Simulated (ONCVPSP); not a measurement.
**Logarithmic derivatives: Ac, ONCV**

Ac, optimised norm-conserving Vanderbilt (ONCV), made with ONCVPSP 4.0.1 (LDA (Perdew-Wang 92), scalar-relativistic). Core [Xe] 4f14 5d10, reference 6s2 6p6 6d1 7s1 (charge +1). Waves: 6s+7s: rc 2.55 bohr, ncon 3, nbas 6, qcut 4.6 1/bohr, 2 projectors; 6p: rc 3.05 bohr, ncon 3, nbas 6, qcut 3.7 1/bohr, 2 projectors, debl 1.6 Ha; 6d: rc 4.00 bohr, ncon 4, nbas 9, qcut 4.6 1/bohr, 2 projectors, debl 0.6 Ha; f scattering state at 0.31 Ha: rc 4.05 bohr, ncon 4, nbas 8, qcut 2.6 1/bohr, 3 projectors, debl 3.5 Ha. Local part: polynomial inside 2.50 bohr (lpopt 5, dvloc0 2 Ha). Core correction: Teter function, fcfact 3.3, rcfact 1.3.

In the f channel the program set the typed energies aside and used -0.214, 3.286, 6.786 Ha.

The phase is arctan(r·R′/R) of the radial function R(r), unwrapped; energies in Ha, scanned from -3 to 5 Ha. A pole is an energy at which the radial function vanishes at the test radius. The pseudo phase is shifted by a multiple of π to meet the all-electron one at the reference energy, and phase errors are pseudo minus all-electron; the curves can meet again beyond the range given. Levels narrower than the energy grid can be missing from the lists of poles.

| channel | radius (bohr) | reference energy (Ha) | poles, all-electron | poles, pseudo | unbroken range about the reference energy with phases within 0.05 rad | phase error 1 Ha above the reference energy (rad) |
| --- | --- | --- | --- | --- | --- | --- |
| s | 2.59 | -0.33 | -1.53, 2.60 | -1.53, 2.58 | below 4.2 | -0.000 |
| p | 3.10 | -0.96 | -0.81, 1.95 | -0.81, 1.90, 4.74 | below 2.6 | -0.003 |
| d | 4.06 | -0.28 | -0.12, 1.38, 3.73 | -0.12, 1.37, 3.45 | below 2.0 | -0.001 |
| f | 4.10 | -0.21 | -0.18, 0.82, 2.52, 4.94 | -0.15, 3.20 | -0.2 to -0.2 | +2.995 |

Note: ghosts flagged at negative energy: f at -2207.2 eV; GHOST(+) flagged for f at 86.3 eV, f at 191.8 eV, f at 250.9 eV, f at 378.7 eV. A true bound ghost makes a file unfit for plane-wave use.

Phases in the f channel:

```tsv
E (Ha)	all-electron	pseudo
-2.98	1.458	1.482
-2.54	1.448	1.477
-2.10	1.433	1.472
-1.66	1.413	1.465
-1.22	1.380	1.457
-0.78	1.314	1.442
-0.34	0.990	1.353
0.10	-2.708	-1.665
0.54	-4.558	-1.693
0.98	-4.780	-1.711
1.42	-5.408	-1.729
1.86	-7.672	-1.751
2.30	-7.816	-1.781
2.74	-7.889	-1.828
3.18	-8.006	-4.472
3.62	-9.982	-5.056
4.06	-10.869	-5.217
4.50	-10.952	-5.560
4.94	-10.995	-6.354
```

Timing: the ONCVPSP run behind this needed 6.7 s (wall time) on one thread (processor not recorded).
